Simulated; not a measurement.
Reactions of `CN(C)[SiH2]O`.

Computed with an electronic-structure code on PBE0-D4/def2-TZVP structures; ΔE is electronic, products minus reactants. CCSD(T)/CBS is the MP2 limit (def2-TZVPP, def2-QZVPP) plus CCSD(T) − MP2 in def2-TZVPP, frozen cores. This one scheme is used for every species. Functionals use def2-TZVPP. B3LYP here is the variant with VWN-RPA as its local correlation; programs differ in this. Open shells (•) are unrestricted, without spin–orbit coupling. def2 core potentials past Kr. For Ge, In, Se, Sn, Te outer-core shells are correlated without core-valence functions, which leaves a few kJ/mol of doubt a bond. Scalar relativity is left out up to krypton. One conformer a species, not always the lowest.

```csv
reaction,ωB97M-V (kcal/mol),B3LYP-D4 (kcal/mol),CCSD/CBS(def2) (kcal/mol),PBE0-D4 (kcal/mol)
`CN(C)[SiH2]O` + `[GeH3][TeH]` → `C[Te][GeH3]` + `CN[SiH2]O`,-6.6,-6.8,-8.1,-6.6
`CN(C)[SiH2]O` + `C[Si](O)(F)F` → `O[SiH2]C[Si](O)(F)F` + dimethylamine,11.9,12.4,12.4,11.1
`CN(C)[SiH2]O` + `[OH]`• → `CN(C)[SiH]O`• + H₂O,-24.4,-26.0,-25.1,-27.6
`CN(C)[SiH2]O` + `[NH2][SnH3]` → `[NH2][SnH2][SiH2]O` + dimethylamine,9.9,8.5,9.4,6.4
`CN(C)[SiH2]O` + `[F][Al]([Cl])[SeH]` → `C[Se][Al]([F])[Cl]` + `CN[SiH2]O`,-3.7,-4.0,-4.1,-3.8
`CN(C)[SiH2]O` + `CCl` → `O[SiH2]CCl` + dimethylamine,16.1,16.7,16.3,15.6
`CN(C)[SiH2]O` + `[SH][InH][SH]` → `[CH3][In]([SH])[SH]` + `CN[SiH2]O`,-12.6,-12.3,-14.2,-12.3
`CN(C)[SiH2]O` + `BSCS` → `CN(C)[SiH2]S` + `BSCO`,15.5,15.2,16.6,13.4
`CN(C)[SiH2]O` + `OCO` → `OCO[SiH2]O` + dimethylamine,-10.4,-10.3,-10.5,-9.3
`CN(C)[SiH2]O` + `OCF` → `O[SiH2]OCF` + dimethylamine,-8.7,-8.7,-9.3,-7.6
```

Question: Give the CCSD(T)/CBS values in the same order. (Best estimate.)

Answer: Computed: -8.4, 12.2, -26.8, 8.7, -4.2, 16.3, -14.3, 16.3, -10.2, -8.7 kcal/mol.

Largest T1 diagnostic: 0.014, for `CN(C)[SiH]O`•.

Wall times of runs on species here (2 to 14 atoms): PBE0-D4/def2-TZVPP single point (25 runs), 0.2 to 6.5 s each on 2 to 4 threads, plus one NVIDIA H100 GPU for 2 of the runs; PBE0-D4/def2-TZVP vibrational analysis (18 runs), 0.8 s to 4 min each on 2 to 4 threads. They ran on various AMD EPYC, Arm Neoverse and Intel Xeon processors (where recorded). Some hosts and some GPUs were shared, so the times are rough. The program was a development build.
